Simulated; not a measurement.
```yaml
crystal:
  periodic: [false, false, false]
  atoms:
    - {symbol: Ge, position_ang: [0.406856, 1.625462, 0.422030]}
    - {symbol: H, position_ang: [0.549752, 1.579093, 1.961291]}
    - {symbol: H, position_ang: [1.810019, 1.717728, -0.224860]}
    - {symbol: C, position_ang: [-0.782545, 3.047385, -0.141159]}
    - {symbol: H, position_ang: [-1.778254, 2.893401, 0.299918]}
    - {symbol: H, position_ang: [-0.878603, 3.043452, -1.236532]}
    - {symbol: H, position_ang: [-0.399439, 4.026187, 0.181755]}
    - {symbol: O, position_ang: [-0.364206, 0.127854, -0.171608]}
    - {symbol: C, position_ang: [0.334136, -1.095442, -0.259522]}
    - {symbol: C, position_ang: [-0.427501, -1.980332, -1.229283]}
    - {symbol: C, position_ang: [0.488551, -1.742898, 1.109161]}
    - {symbol: H, position_ang: [1.349812, -0.918591, -0.676188]}
    - {symbol: H, position_ang: [-1.443530, -2.167249, -0.846902]}
    - {symbol: H, position_ang: [0.079071, -2.947380, -1.369974]}
    - {symbol: H, position_ang: [-0.518022, -1.483799, -2.206501]}
    - {symbol: H, position_ang: [1.059355, -1.098297, 1.795935]}
    - {symbol: H, position_ang: [-0.502458, -1.920604, 1.556272]}
    - {symbol: H, position_ang: [1.016998, -2.705970, 1.036157]}
basis:
  gaussian: {orbitals: cc-pVTZ-rifit}
total_charge: 1
magnetization: {spin_polarized: true, initial_magnetization: 1}
hamiltonian: {xc: {name: r2SCAN}, dispersion: rvv10}
scf: {omitted_lower_state_checks: [starts]}
```

```sh
$ dft run in.yaml --threads 4 --pin off --events-out ev --progress --plain --max-ram 4787MiB
```

Does this run fit into the memory that it is given?

No. It has 931 basis functions, and the program plans for 11 GiB where 5 GiB are given.

Time and hardware: the calculation behind this (18 atoms in its input) lasted 5.5 s of wall time on 4 threads of Arm Neoverse V1. The host was shared, and the program was a development build.
